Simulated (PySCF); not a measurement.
[Mn(NCS)6]4-: Mn(II) (d5), charge -4. The structure is a PBE0-D3(BJ)/def2-SVP, IEF-PCM water geometry optimised for multiplicity 6; coordination octahedral, point group C2, metal–donor distances 2.23 Å.

Method (PySCF 2.14, density fitting): CASSCF(5,5) with orbitals averaged over all microstates of the shell, strongly contracted NEVPT2 on the averaged canonical orbitals; basis x2c-TZVPall on the metal, x2c-SVPall elsewhere; spin-free X2C; IEF-PCM water; spin-orbit coupling by state interaction with the mean-field operator over all roots.

CASSCF energies above the lowest CASSCF root:

```json
{"state": "6A (from 6A1g)", "CASSCF / cm⁻¹": "0"}
{"state": "4B (from 4T1g)", "CASSCF / cm⁻¹": "25206"}
{"state": "4B (from 4T1g)", "CASSCF / cm⁻¹": "25227"}
{"state": "4A (from 4T1g)", "CASSCF / cm⁻¹": "25227"}
{"state": "4B (from 4T2g)", "CASSCF / cm⁻¹": "28915"}
{"state": "4A (from 4T2g)", "CASSCF / cm⁻¹": "28916"}
{"state": "4A (from 4T2g)", "CASSCF / cm⁻¹": "28928"}
{"state": "4B (from 4Eg)", "CASSCF / cm⁻¹": "30320"}
{"state": "4A (from 4Eg)", "CASSCF / cm⁻¹": "30320"}
{"state": "4A (from 4A1g)", "CASSCF / cm⁻¹": "30404"}
{"state": "2A (from 2T2g)", "CASSCF / cm⁻¹": "34660"}
{"state": "2T2g-like", "CASSCF / cm⁻¹": "34660"}
{"state": "4B (from 4T2g)", "CASSCF / cm⁻¹": "35829"}
{"state": "4A (from 4T2g)", "CASSCF / cm⁻¹": "35830"}
{"state": "4A (from 4T2g)", "CASSCF / cm⁻¹": "35842"}
{"state": "4Eg-like", "CASSCF / cm⁻¹": "38013"}
{"state": "2B (from 2A2g)", "CASSCF / cm⁻¹": "38658"}
{"state": "2B (from 2T1g)", "CASSCF / cm⁻¹": "39216"}
{"state": "2B (from 2T1g)", "CASSCF / cm⁻¹": "39232"}
{"state": "2A (from 2T1g)", "CASSCF / cm⁻¹": "39233"}
{"state": "2A (from 2T2g)", "CASSCF / cm⁻¹": "40114"}
{"state": "2B (from 2T2g)", "CASSCF / cm⁻¹": "40129"}
```

Problem. How does dynamic correlation (SC-NEVPT2) move these states?

Solution. 
| state | NEVPT2 / cm⁻¹ | shift / cm⁻¹ |
| --- | --- | --- |
| 6A (from 6A1g) | 0 | 0 |
| 4B (from 4T1g) | 20310 | -4896 |
| 4B (from 4T1g) | 20337 | -4890 |
| 4A (from 4T1g) | 20339 | -4888 |
| 4B (from 4T2g) | 25237 | -3678 |
| 4A (from 4T2g) | 25238 | -3678 |
| 4A (from 4T2g) | 25255 | -3673 |
| 4B (from 4Eg) | 27576 | -2743 |
| 4A (from 4Eg) | 27576 | -2744 |
| 4A (from 4A1g) | 27685 | -2719 |
| 2A (from 2T2g) | 27342 | -7318 |
| 2T2g-like | 27343 | -7317 |
| 4B (from 4T2g) | 30532 | -5297 |
| 4A (from 4T2g) | 30532 | -5298 |
| 4A (from 4T2g) | 30541 | -5301 |
| 4Eg-like | 33369 | -4644 |
| 2B (from 2A2g) | 33498 | -5160 |
| 2B (from 2T1g) | 34243 | -4972 |
| 2B (from 2T1g) | 34266 | -4966 |
| 2A (from 2T1g) | 34267 | -4965 |
| 2A (from 2T2g) | 35178 | -4935 |
| 2B (from 2T2g) | 35202 | -4927 |

Gaps between spin states lean to high spin in this active space.

Cost: the PySCF run behind this (19 atoms in its input) took 2.7 min (wall time) on one thread of Intel Xeon Platinum 8488C, with a peak memory of 1.2 GiB. The host was shared, so the time is rough.
